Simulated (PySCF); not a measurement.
Ga2(mu-Cl)2(F)4 (Cl2F4Ga2), SMILES [F][Ga]([F])[Cl].[F][Ga]([F])[Cl] (of the two monomers; the molecule is their bridged dimer), neutral, multiplicity 1.

Coordinates come from a PBE0-D3(BJ)/def2-SVP optimisation. The isomer is the one that the SMILES or the coordinates give; other isomers of the formula were not compared.

Computed with TDA-M06-2X/def2-SVPD run with PySCF 2.14.0.

Vertical excitations. Isolated molecule, no solvent. State labels are in the subgroup D2h.

Give excitation energies, oscillator strengths and character. (Estimate from the structure and the level; the computed values follow.)


| state | symmetry | energy (eV) | λ (nm) | f | main pairs |
|---|---|---|---|---|---|
| S1 | B1g | 8.01 | 155 | 0.000 | HOMO→LUMO 87 % |
| S2 | Au | 8.22 | 151 | 0.000 | HOMO→LUMO+1 90 % |
| S3 | B3u | 8.24 | 151 | 0.035 | HOMO−2→LUMO 79 % |
| S4 | B3g | 8.41 | 147 | 0.000 | HOMO−3→LUMO 56 %, HOMO−1→LUMO+1 30 % |
| S5 | B2g | 8.44 | 147 | 0.000 | HOMO−2→LUMO+1 76 % |
| S6 | B2u | 8.61 | 144 | 0.212 | HOMO−1→LUMO 91 % |
| T1 | B1g | 7.65 | 162 | 0 | HOMO→LUMO 82 % |
| T2 | B3u | 7.82 | 159 | 0 | HOMO−2→LUMO 78 % |
Triplets are in the Tamm–Dancoff approximation.
